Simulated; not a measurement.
Input (B3LYP-D3(BJ)/def2-TZVP):

Input:
```yaml
crystal:
  periodic: [false, false, false]
  atoms:
    - {symbol: Nb, position_ang: [0.20577030, -0.14786371, 0.25121841]}
    - {symbol: F, position_ang: [1.74133852, -0.19318242, -0.57607843]}
    - {symbol: F, position_ang: [-0.99624249, -0.36628896, 1.49672994]}
    - {symbol: F, position_ang: [-0.92389580, 0.74659760, -1.16573887]}
basis:
  gaussian:
    orbitals: def2-TZVP
hamiltonian:
  xc: b3lyp
  dispersion: d3bj
magnetization: {spin_polarized: true, initial_magnetization: 2}
relax: {f_tol: 0.002, max_steps: 150}
```

End of the output:

```
reference -9709.61736367 eV, -356.8218567000 hartree; 21, 19 occupied and 112, 114 virtual orbitals, 839 factors
relax step  19: F+E_penalty+E_count = -9709.70913761 eV  Δ(F+E_penalty+E_count) = -5.231e-6 eV  max|allowed force component| = 1.620e-3 eV/Å  Δτ_max = 0.0012 Å  (41 SCF iters, accepted)
integrals: 0.04 GiB planned
839 factors; their error is unknown
mean field: 0.55 GiB planned
mean field evaluation 192: about -9709.6171 eV, gradient 1.4e-4 eV
mean field -9709.61709730 eV, -356.8218469111 hartree, gradient 1.4e-5 eV, S^2 2.002761; 5 other end points of the search recorded, 0 dependent functions left out
the calculation of the forces begins
reference -9709.61736367 eV, -356.8218567000 hartree; 21, 19 occupied and 112, 114 virtual orbitals, 839 factors
Total energy: -9709.70940398 eV, -356.8252391188 hartree
Atom 0 at     0.115383    -0.009835    -0.018417 Å, force    -0.001620     0.000291     0.000482 eV/Å
Atom 1 at     1.923592    -0.339141    -0.343883 Å, force     0.000680    -0.000091    -0.000268 eV/Å
Atom 2 at    -0.872152    -0.417281     1.540796 Å, force     0.000346     0.000126    -0.000563 eV/Å
Atom 3 at    -1.139853     0.805519    -1.172365 Å, force     0.000594    -0.000326     0.000349 eV/Å
Dipole moment:     0.228333    -0.041310    -0.041825 e Å
```
